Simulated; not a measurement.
Species: Es2+. Configuration: [Rn] 5f11 (the NIST ground configuration).

Calculated with a radial shooting solver on a logarithmic mesh with Libxc functionals: scalar-relativistic Kohn-Sham, PBE, spin-polarised, spherical densities, point nucleus; open shells are filled with parallel spins first (spin-orbit coupling, left out, can overturn this in heavy ions); hard spherical wall at 5 bohr.

Energy parts (eV):
part                       energy
total                  -920571.09
kinetic                1124697.46
electron-nucleus      -2368067.04
Hartree                 337500.42
exchange-correlation    -14701.94

Orbitals (lengths in bohr, moments of r in powers of bohr; r(max) is where P^2 peaks):
orbital  occ.  eigenvalue (eV)      <r>    r(max)
1s down     1        -139390.2  0.01216  0.007034
1s up       1        -139390.2  0.01216  0.007034
2s up       1        -26833.44  0.05104   0.04287
2s down     1        -26833.43  0.05104   0.04287
2p up       3        -21614.97  0.04873   0.03757
2p down     3        -21614.95  0.04873   0.03757
3s up       1        -6939.706   0.1320    0.1221
3s down     1        -6939.305   0.1320    0.1221
3p up       3        -5517.348   0.1382    0.1269
3p down     3        -5516.920   0.1382    0.1269
3d up       5        -4432.332   0.1262    0.1042
3d down     5        -4431.994   0.1262    0.1042
4s up       1        -1851.134   0.2837    0.2709
4s down     1        -1850.879   0.2837    0.2709
4p up       3        -1388.631   0.3093    0.2936
4p down     3        -1388.423   0.3093    0.2936
4d up       5        -975.3721   0.3197    0.2961
4d down     5        -975.1384   0.3197    0.2961
4f up       7        -554.8150   0.3101    0.2536
4f down     7        -554.4351   0.3100    0.2536
5s up       1        -434.3369   0.5775    0.5526
5s down     1        -433.1380   0.5769    0.5523
5p up       3        -286.9796   0.6554    0.6191
5p down     3        -285.4391   0.6547    0.6185
5d up       5        -146.4956   0.7585    0.6911
5d down     5        -144.7018   0.7577    0.6902
6s up       1         -73.2862    1.273     1.161
6s down     1         -71.7097    1.279     1.163
6p up       3         -39.3814    1.612     1.417
6p down     3         -38.2785    1.626     1.424
5f up       7         -19.5720    1.132    0.8475
5f down     4         -17.8665    1.149    0.8472
7s up       0         -13.8679    2.806     2.770
7s down     0         -13.5325    2.817     2.788
6d up       0         -12.4229    2.358     2.064
6d down     0         -11.9272    2.382     2.094
7p up       0          -4.8876    3.051     3.255
7p down     0          -4.5653    3.054     3.269

The highest occupied level is 5f down at -17.867 eV. Summed over all electrons, <r^2> = 52.99 bohr^2, which gives a Langevin (diamagnetic) susceptibility term of -42 x 10^-6 cm^3/mol.

The run behind this took 0.42 s (wall time) on one thread (processor not recorded).
